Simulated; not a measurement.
Values are calculated unless marked as measured or tabulated.
Numerical settings for neutral radon, [Rn]. Level of theory: Dirac Kohn-Sham, PBE, spin-unpolarised, spherical densities, point nucleus (a radial shooting solver on a logarithmic mesh with Libxc functionals). The defaults (mesh step 0.008 in ln r, mesh end at 40 bohr or more with all orbitals vanishing there, Anderson mixing 0.5 over 9 steps, residual threshold near 1e-9 with the energy settled to 1e-9 hartree or 1e-11 of itself, here a cap of 76 iterations) give E = -23621.344 hartree and 6p3/2 at -6.788 eV in 14 iterations. Run on one thread of a shared host, so times are rough (Arm Neoverse V1): 0.2 s of CPU time, 0.2 s wall, 14 iterations on 2728 mesh points. Changes against that run (0 stands for a change within the tolerance of the run):

setting                    iterations         converged  E (mhartree)  e(6p3/2) (meV)  CPU (s)
mesh step in ln r 0.05             14               yes        +0.332        -0.00922     0.05
mesh step in ln r 0.003            14               yes             0               0     0.52
mesh step in ln r 0.005            14               yes             0               0     0.32
mesh end (bohr) 1                  14  level above zero     +4.69e+05       +1.28e+06     0.16
mesh end (bohr) 5                  14               yes          +122       +2.23e+03     0.19
residual threshold 1e-16           76                no             0               0     0.52
residual threshold 1e-13           23               yes             0               0     0.27
mixing 1                           12               yes             0               0     0.18
linear mixing, mixing 1            76                no     +1.94e+06        +6.8e+03      4.5
linear mixing, mixing 0.2          76                no             0               0     0.75
mixing history 20                  19               yes             0               0     0.25
iteration cap 5                     5                no         +1.01            +179     0.09

Settled on a wrong energy, with an occupied level pushed above zero by the early mesh end: mesh end (bohr) 1 (+469 hartree). Apart from these: settings that end as converged yet miss the energy by more than 1 mhartree: mesh end (bohr) 5 (+0.122 hartree). A mesh that ends early acts as a hard wall.
